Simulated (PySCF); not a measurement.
CrO3, triplet, at a GFN2-xTB geometry (such geometries of metal compounds can be far from the true shape) (the triplet was set by guess: Cr(VI) is formally d0, so a closed-shell singlet is the expected ground state).

PySCF was given this input:
```python
from pyscf import gto, scf, dft

mol = gto.M(
    atom='''
Cr   -0.00000000    0.00000000   -0.00000000
O    -1.06904109   -1.12345163   -0.13471675
O    -0.06369537    1.25002432   -0.92548535
O     1.13273646   -0.12657268    1.06020210
''',
    basis='sto-3g',
    spin=2,
    verbose=4,
)

mf = dft.UKS(mol)
mf.xc = 'wb97x_v'
mf = mf.density_fit(auxbasis='def2-universal-jkfit')
mf.kernel()
```

### Question
Give the Mulliken (on the basis functions themselves) charges in atom order at the level DF-WB97X-V/STO-3G in PySCF.

### Answer
Cr1 0.73, O2 -0.24, O3 -0.24, O4 -0.24

### Question
What number of basis functions does DF-WB97X-V/STO-3G give?

### Answer
33

### Question
What total energy does DF-WB97X-V/STO-3G give?

### Answer
-1255.946903 Ha

### Question
Estimate the <S^2> that DF-WB97X-V/STO-3G returns for this input.

### Answer
2.037

### Question
What nuclear repulsion energy does DF-WB97X-V/STO-3G give?

### Answer
233.4933 Eh

### Question
What HOMO energy does DF-WB97X-V/STO-3G give?

### Answer
-6.94 eV

These values belong to the state on which the SCF converged, which isn't shown to be the lowest.
